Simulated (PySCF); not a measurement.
How a change of structure moves an absorption spectrum

Computed with TDDFT wB97X-D/def2-SVPD, vertical, gas phase, core orbitals frozen in the response (PySCF). Geometries: GFN2-xTB; one conformer of each isolated species. Triplets are in the Tamm–Dancoff approximation. 'Strongest' means the level of largest summed f among the lowest 8 singlets; it needn't be the same kind of state in each.

Parent: `CS[SiH2][SiH2][SiH3]`, with lowest singlet excitation energy 5.06 eV, oscillator strength of the strongest level 0.22, energy of the strongest computed level 6.96 eV, lowest triplet energy 4.73 eV, mean static polarisability 122.0 au, LUMO energy 0.78 eV. Its spectrum: 245 nm (f 0.030); 225 nm (f 0.005); 201 nm (f 0.008); 191 nm (f 0.025); 189 nm (f 0.009).

Shifts from the parent:

```tsv
change	SMILES	Δ S1 (eV)	Δ f (strongest)	Δ strongest (eV)	Δ T1 (eV)	Δ α (au)	Δ LUMO (eV)
H on C replaced by CH=NH	[H]/N=C\CS[SiH2][SiH2][SiH3]	+0.19	-0.02	-0.34	-0.24	+16.3	-0.09
H on C replaced by CHO	O=CCS[SiH2][SiH2][SiH3]	-0.75	-0.11	-0.31	-0.97	+15.3	-0.29
```

Problem. Predict the same shifts for this change: H on C replaced by CN (`N#CCS[SiH2][SiH2][SiH3]`).

Solution. Δ lowest singlet excitation energy +0.29 eV, Δ oscillator strength of the strongest level -0.16, Δ energy of the strongest computed level +0.09 eV, Δ lowest triplet energy +0.14 eV, Δ mean static polarisability +9.7 au, Δ LUMO energy -0.04 eV. Spectrum: 232 nm (f 0.007); 223 nm (f 0.006); 204 nm (f 0.019); 186 nm (f 0.013); 181 nm (f 0.035). S1 falls most with H on C replaced by CHO (-0.75 eV), and it rises most with H on C replaced by CN (+0.29 eV). S1 is simply the lowest singlet of each species and needn't be the same kind of state throughout.

Lowest levels of each derivative:
- `[H]/N=C\CS[SiH2][SiH2][SiH3]`: 5.25 eV (f 0.003); 5.32 eV (f 0.037); 5.89 eV (f 0.003)
- `O=CCS[SiH2][SiH2][SiH3]`: 4.31 eV (f 0.009); 5.19 eV (f 0.030); 5.76 eV (f 0.003)
- `N#CCS[SiH2][SiH2][SiH3]`: 5.35 eV (f 0.007); 5.55 eV (f 0.006); 6.07 eV (f 0.019)

Time and hardware: 4 timed runs behind this (TDDFT wB97X-D/def2-SVPD; inputs of 15 to 18 atoms) took 56 s to 2.3 min of wall time each, on one thread of Arm Neoverse N1. The hosts were shared with other jobs, which can slow a run.
